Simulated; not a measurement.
Isomers of C$_{15}$H$_{21}$O$_{3}$S$_{3}$Tb (septet), relaxed with PBE-D4/def2-SVP; total energies from the program at r2SCAN0-D4/def2-TZVP.

```csv
isomer,description,energy (Eh)
A,mer-Tb(sacac)3 (C₁₅H₂₁O₃S₃Tb),-2827.78498
B,fac-Tb(sacac)3 (C₁₅H₂₁O₃S₃Tb),-2827.78519
```

In the def2 sets Tb takes a core potential; there is no spin–orbit coupling. Single mean-field runs in def2-TZVP are fitted with def2-universal-jkfit. With an open 4f shell the SCF may have ended on a state above the lowest.

Problem. Work out the relative energies (1 Eh = 2625.5 kJ/mol) and the Boltzmann populations at 1200 K from electronic energies alone (R = 8.314 J/mol/K).

Solution. ΔE: A 0.6, B 0.0 kJ/mol. RT = 9.98 kJ/mol. Factors exp(−ΔE/RT): A 0.942, B 1; sum 1.942. Populations: A 48.5 %, B 51.5 %. Zero-point energy, vibrational entropy and symmetry numbers are left out and can shift these; an error of 4 kJ/mol changes a ratio by a factor of 1.5. Over the other density-functional and correlated levels in def2 sets, the gap between B and A ranges from -5 to 5 kJ/mol.

Of two timed runs behind this (r2SCAN0-D4/def2-TZVP single point; inputs of 43 atoms), the shorter needed 44 s of wall time and the longer 46 s, on one NVIDIA H100 GPU, with 2 threads of AMD EPYC 7R13. The hosts and some GPUs were shared with other jobs. The program was a development build.
